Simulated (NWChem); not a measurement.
```tsv
	SMILES	formula	geometry optimised at
A	O=S(=O)=O	SO3	PBE0/def2-SVP
B	[SiH3]Cl	SiH3Cl	PBE0/def2-SVP
C	CC(Cl)Cl	C2H4Cl2	PBE0/def2-SVP
D	CN(C=O)C	C3H7NO	B3LYP/6-31G* (spherical d)
```

Problem. Rank by dipole moment, lowest first, as NWChem gives it at B3LYP/6-311++G**. Flexible species stand in one conformer each, which need not be the lowest.

Solution. A (0.00 D), B (1.70 D), C (2.18 D), D (4.20 D)
